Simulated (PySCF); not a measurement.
# C2H8O3Si3

C2H8O3Si3 is a molecule, neutral, singlet. The structure, one conformer, was relaxed in the gas phase by PBE0-D3(BJ)/def2-SVP. No frequency run checks that it is a minimum.

SMILES: C=C[SiH]1O[SiH2]O[SiH2]O1

Coordinates in Å:
```
O1     -0.422    0.050    1.340
Si2    -1.949    0.701    1.366
O3     -2.212    1.416   -0.112
Si4    -1.254    1.566   -1.463
O5      0.187    0.805   -1.141
Si6     0.804    0.051    0.211
C7      1.329   -1.678   -0.186
C8      2.587   -2.088    0.011
H9     -2.944   -0.383    1.576
H10    -2.039    1.729    2.436
H11    -1.917    0.902   -2.616
H12    -1.011    3.005   -1.739
H13     1.962    0.824    0.731
H14     0.599   -2.391   -0.591
H15     3.352   -1.412    0.414
H16     2.918   -3.107   -0.215
```

Shieldings: GIAO PBE0/pcSseg-1. Shifts are against computed references at the same level: C TMS (σ 184.4 ppm), H TMS (σ 31.27 ppm), Si TMS (σ 352.0 ppm). Core levels by delta-SCF with SCAN, pcX-2 on the ionised atom and pcseg-1 elsewhere, spin-free X2C (2p3/2 is the spin-free 2p value less a third of a first-order spin-orbit splitting); from the vacuum level, for chosen atoms.

Give the NMR and core-level values of the distinct atoms.


| atoms | bonded to | σ (ppm) | δ (ppm) | core level (eV) |
| --- | --- | --- | --- | --- |
| O1 O5 | 2 Si | 240.5 | - | 1s 537.86 |
| Si2 Si4 | 2 O + 2 H | 385.3 | -33.3 | 2p3/2 108.08 |
| O3 | 2 Si | 251.6 | - | 1s 537.99 |
| Si6 | 1 C + 2 O + 1 H | 378.5 | -26.5 | 2p3/2 107.81 |
| C7 | 1 C + 1 Si + 1 H | 40.8 | 143.6 | 1s 290.31 |
| C8 | 1 C + 2 H | 37.5 | 146.9 | - |
| H9 H11 | 1 Si | 26.06 | 5.21 | - |
| H10 H12 | 1 Si | 26.02 | 5.25 | - |
| H13 | 1 Si | 26.28 | 4.99 | - |
| H14 | 1 C | 24.81 | 6.46 | - |
| H15 | 1 C | 25.00 | 6.27 | - |
| H16 | 1 C | 24.75 | 6.52 | - |

Values are those of this one static structure; atoms that internal rotation interchanges would show their mean in an NMR spectrum.

The core-hole state of C7 is spin-contaminated (⟨S²⟩ 0.80 against 0.75 for a pure doublet), so that value and differences from it are less sure.

Which of Si2, Si6 holds its core electrons tightest, and by how much against the loosest?

Si2 (bonded to 2 O + 2 H), by 0.27 eV over Si6 (bonded to 1 C + 2 O + 1 H).

By CAM-B3LYP/def2-SVPD (TDDFT singlets, Tamm-Dancoff triplets, ionisation by delta-SCF), where does absorption start, and what does vertical ionisation take?

The first singlet with intensity lies at 7.30 eV (f 0.487); what lies below it is dark. The lowest singlet lies at 6.56 eV (f 0.000), the strongest of the first 6 at 7.30 eV (f 0.487), the lowest triplet at 4.25 eV; vertical ionisation takes 10.38 eV.
